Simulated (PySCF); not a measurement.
Highest occupied level (eV) of eight silicon and germanium compounds: PBE beside M06-2X, computed with PySCF for isolated molecules in the bases named; differences from unrounded values. The eight are the first of their class met in an unordered collection, after screening for sound electronic states; none was chosen by its value. Each molecule has one DFT geometry for both levels.

| molecule | basis | M06-2X | PBE | difference |
|---|---|---|---|---|
| Si(CF3)(OH)3 (CH₃F₃O₃Si), SMILES O[Si](O)(O)C(F)(F)F | def2-TZVP | -10.77 | -7.45 | 3.33 |
| CH9NSi4, SMILES [SiH3][Si@H]1[SiH2]C=N[SiH2]1 | def2-TZVP | -7.72 | -5.50 | 2.22 |
| C₂H₉FOSi₂, SMILES O[C@H]([SiH3])C[SiH2]F | def2-TZVP | -9.02 | -6.20 | 2.83 |
| FH7N2Si2, SMILES N[SiH2]N[SiH2]F | def2-TZVP | -8.96 | -6.15 | 2.81 |
| ClFH3NOSi, SMILES N[Si@@](O)(F)Cl | def2-TZVP | -9.77 | -6.77 | 3.00 |
| C2H7FOSi2, SMILES C[Si@@H](C(=O)[SiH3])F | def2-TZVP | -7.84 | -5.22 | 2.62 |
| C3H6O2Si, SMILES O1C(OC1=C)[SiH3] | def2-TZVP | -7.50 | -5.09 | 2.41 |
| N-methyl-N-silylpropan-2-amine (C₄H₁₃NSi), SMILES CC(C)N(C)[SiH3] | def2-TZVP | -7.58 | -5.00 | 2.58 |

PBE lies below M06-2X in 0 and above it in 8 of the eight; the mean signed difference is 2.73 and the largest 3.33 eV.
